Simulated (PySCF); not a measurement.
Structure with atom numbers: `[CH3:1][P+:2]([CH3:3])([AlH3-:4])[CH:5]1[CH2:6][CH2:7]1` (H(Xn): hydrogen on atom n). Ha(C6), Ha(C7) are cis to P2 on the ring; Hb(C6), Hb(C7) are trans to P2 on the ring.

Geometry: PBE0-D3(BJ)/def2-SVP; GIAO absolute shieldings from PySCF, gas phase, non-relativistic, averaged over equivalent atoms.

At KT3/pcSseg-1 (203 basis functions):
```csv
atoms,σ (ppm)
C1/C3,169.7
C5,173.0
C6/C7,176.1
P2,360.1
Al4,479.7
H(Al4),28.06
H(C1)/H(C3),30.01
Ha(C6)/Ha(C7),30.22
Hb(C6)/Hb(C7),30.57
H(C5),30.91
```

What do these become at PBE0/pcSseg-1?

Results:


```
        atoms  σ at PBE0/pcSseg-1  change
        C1/C3               172.5    +2.8
           C5               175.9    +2.9
        C6/C7               178.8    +2.7
           P2               350.7    -9.4
          Al4               466.8   -12.9
       H(Al4)               27.82   -0.24
  H(C1)/H(C3)               29.96   -0.05
Ha(C6)/Ha(C7)               30.17   -0.05
Hb(C6)/Hb(C7)               30.50   -0.07
        H(C5)               30.90   -0.01
```

The largest change is at Al4 (aluminium bonded to P, 3 H). Cost: 203 basis functions. The order of the carbon signals is the same at both levels.

Wall-clock times with 21 atoms in the input: KT3/pcSseg-1 NMR shielding, 43 s; PBE0/pcSseg-1 NMR shielding, 44 s. They ran on one thread of Arm Neoverse V2. Each time covers all that its run computed. The hosts were shared with other jobs, which can slow a run.
